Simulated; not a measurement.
Species: the einsteinium ion Es+. Configuration: [Rn] 5f10.5 7s1.5 (fractional occupations, a model configuration). Method: Dirac Kohn-Sham, LDA (Slater exchange, Perdew-Wang correlation), spin-unpolarised, spherical densities, finite nucleus; open shells are shared between the two j in proportion to 2j + 1; Fermi nuclear charge, rms radius 5.85 fm (estimated from 0.836 A^(1/3) + 0.57 fm); computed with a radial shooting solver on a logarithmic mesh with Libxc functionals.

X-ray form factor f0, the Fourier transform of the density (f0(0) = 98):

sin(theta)/lambda (1/angstrom),f0 (electrons)
0.05,96.736
0.1,93.450
0.15,89.100
0.2,84.361
0.25,79.579
0.3,74.952
0.4,66.625
0.5,59.737
0.6,54.084
0.8,45.336
1,38.817
1.25,32.559
1.5,27.530
2,20.035

The calculation behind this took 0.23 s on one thread (processor not recorded).
